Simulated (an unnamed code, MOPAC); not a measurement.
Species: C2H8AlO, net charge 1, singlet state. SMILES: [CH3][Al+]([CH3])<-[OH2]

Atoms: Al1, C2, H3, H4, H5, C6, H7, H8, H9, O10, H11, H12. Bonds: Al1-C2, Al1-C6, Al1-O10, C2-H3, C2-H4, C2-H5, C6-H7, C6-H8, C6-H9, O10-H11, O10-H12.

Bond lengths (Å) and angles (degrees) optimised at AM1 with MOPAC; PM3 with MOPAC; HF/6-31G* with the unnamed code; PBE/6-31G* with the unnamed code, each started from the B3LYP-D3(BJ)/def2-TZVP structure (unnamed code) of the last column. A row stands for all coordinates that are equal there; 10 of 13 kinds are shown. 6-31G* holds six Cartesian d functions. No wavenumbers were computed at PBE/6-31G*, so these may be saddle points.

```
coordinate     AM1    PM3  HF/6-31G*  PBE/6-31G*  B3LYP-D3(BJ)/def2-TZVP
-----------  -----  -----  ---------  ----------  ----------------------
Al1-C2       1.739  1.847      1.938       1.938                   1.919
Al1-O10      1.808  1.857      1.929       1.949                   1.913
C2-H3        1.125  1.099      1.086       1.104                   1.092
C2-H4        1.123  1.097      1.088       1.105                   1.094
O10-H11      0.973  0.959      0.958       0.983                   0.970
C2-Al1-C6    149.3  148.0      147.3       147.7                   147.9
C2-Al1-O10   105.4  106.0      106.4       106.1                   106.0
Al1-C2-H3    112.1  110.6      110.8       109.9                   110.7
Al1-C2-H4    112.8  112.3      112.0       112.2                   111.6
Al1-O10-H11  125.5  125.1      125.2       125.4                   125.1
```

Mean signed difference of all 11 bond lengths from B3LYP-D3(BJ)/def2-TZVP: AM1 -0.025 Å, PM3 -0.018 Å, HF/6-31G* 0.000 Å, PBE/6-31G* 0.015 Å.
